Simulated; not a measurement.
U V, configuration [Rn] 7s2 (not the ground configuration).

Method: Dirac Kohn-Sham, PBE, spin-unpolarised, spherical densities, finite nucleus; Fermi nuclear charge, rms radius 5.8571 fm; computed with a radial shooting solver on a logarithmic mesh with Libxc functionals.

Energy parts (hartree):
| part | energy |
|---|---|
| total | -28061.3443 |
| kinetic | 34314.7095 |
| electron-nucleus | -72193.8414 |
| Hartree | 10294.0212 |
| exchange-correlation | -476.2335 |

Orbitals (lengths in bohr, moments of r in powers of bohr; r(max) is where P^2 peaks):
| orbital | occ. | eigenvalue (hartree) | <1/r> | r(max) |
|---|---|---|---|---|
| 1s1/2 | 2 | -4251.879 | 122.4 | 0.008131 |
| 2s1/2 | 2 | -795.8153 | 30.96 | 0.04858 |
| 2p1/2 | 2 | -768.2745 | 30.95 | 0.03464 |
| 2p3/2 | 4 | -627.6561 | 22.79 | 0.04357 |
| 3s1/2 | 2 | -202.4477 | 11.27 | 0.1371 |
| 3p1/2 | 2 | -189.7393 | 11.19 | 0.1268 |
| 3p3/2 | 4 | -157.3426 | 9.030 | 0.1446 |
| 3d3/2 | 4 | -136.9063 | 8.933 | 0.1112 |
| 3d5/2 | 6 | -130.3316 | 8.498 | 0.1159 |
| 4s1/2 | 2 | -53.10238 | 4.832 | 0.3051 |
| 4p1/2 | 2 | -47.34073 | 4.725 | 0.3009 |
| 4p3/2 | 4 | -38.89162 | 3.984 | 0.3353 |
| 4d3/2 | 4 | -29.63273 | 3.803 | 0.3231 |
| 4d5/2 | 6 | -28.07793 | 3.651 | 0.3330 |
| 4f5/2 | 6 | -15.91772 | 3.384 | 0.2833 |
| 4f7/2 | 8 | -15.51239 | 3.326 | 0.2877 |
| 5s1/2 | 2 | -13.35302 | 2.147 | 0.6341 |
| 5p1/2 | 2 | -11.10578 | 2.038 | 0.6521 |
| 5p3/2 | 4 | -9.09072 | 1.767 | 0.7231 |
| 5d3/2 | 4 | -5.76407 | 1.553 | 0.7801 |
| 5d5/2 | 6 | -5.45883 | 1.498 | 0.8030 |
| 6s1/2 | 2 | -3.47695 | 0.9540 | 1.319 |
| 6p1/2 | 2 | -2.76591 | 0.8667 | 1.420 |
| 6p3/2 | 4 | -2.35589 | 0.7624 | 1.580 |
| 6d3/2 | 0 | -1.44742 | 0.5992 | 1.929 |
| 6d5/2 | 0 | -1.39965 | 0.5808 | 1.987 |
| 7s1/2 | 2 | -1.26342 | 0.4485 | 2.759 |
| 7p1/2 | 0 | -1.04760 | 0.4021 | 3.063 |
| 7p3/2 | 0 | -0.94823 | 0.3669 | 3.357 |

The highest occupied level is 7s1/2 at -34.379 eV. The configuration is held as typed, so some empty levels lie below it. The electron density at the nucleus is 6.136e+06 e/bohr^3. Summed over all electrons, <r^2> = 59.44 bohr^2, which gives a Langevin (diamagnetic) susceptibility term of -47.1 x 10^-6 cm^3/mol.

The run behind this took 0.2 s (wall time) on one thread (processor not recorded).
